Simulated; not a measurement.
Cd4+, configuration [Kr] 4d8.

Calculated with a radial shooting solver on a logarithmic mesh with Libxc functionals: Dirac Kohn-Sham, exchange-only LDA, spin-unpolarised, spherical densities, finite nucleus; open shells are shared between the two j in proportion to 2j + 1; Fermi nuclear charge, rms radius 4.6087 fm.

Energy parts (eV):
total: -151896.848
kinetic: 159330.531
electron-nucleus: -366508.406
Hartree: 59182.436
exchange: -3901.409

Orbitals (lengths in bohr, moments of r in powers of bohr; <r^-3> diverges for s and p1/2):
orbital,occ.,eigenvalue (eV),<r>,<r^-3>,<r^2>,<r^4>
1s1/2,2,-26528.13,0.03043,-,0.001252,4.078e-06
2s1/2,2,-3983.616,0.1314,-,0.02041,0.0007185
2p1/2,2,-3714.425,0.1113,-,0.01521,0.0004656
2p3/2,4,-3522.272,0.1164,3747,0.01653,0.0005401
3s1/2,2,-785.0721,0.3587,-,0.1473,0.03324
3p1/2,2,-677.0517,0.3498,-,0.1423,0.03263
3p3/2,4,-642.7248,0.3609,680.9,0.1513,0.03671
3d3/2,4,-450.8078,0.3328,105.6,0.1319,0.03249
3d5/2,6,-443.8228,0.3363,99.09,0.1346,0.03373
4s1/2,2,-157.4505,0.8711,-,0.8588,1.099
4p1/2,2,-122.3446,0.9242,-,0.9757,1.470
4p3/2,4,-116.2550,0.9531,120.8,1.037,1.662
4d3/2,3.2,-61.4413,1.150,12.89,1.553,4.172
4d5/2,4.8,-60.6076,1.162,12.00,1.585,4.347

The highest occupied level is 4d5/2 at -60.608 eV. The density falls to 0.001 e/bohr^3 at r = 2.87 bohr. For comparison, the ionisation energy in NIST's Atomic Spectra Database is 68 eV (theoretical). In exact Kohn-Sham theory the highest level is minus the ionisation energy, but local and semilocal functionals leave it too shallow, through self-interaction and a potential that decays too fast; potentials with the right tail come closer.

Beside tabulated values, note that spin-unpolarised runs miss the spin-polarisation part of the exchange energy of open shells.

Run time: the calculation behind this took 0.07 s of wall time on one thread (processor not recorded).
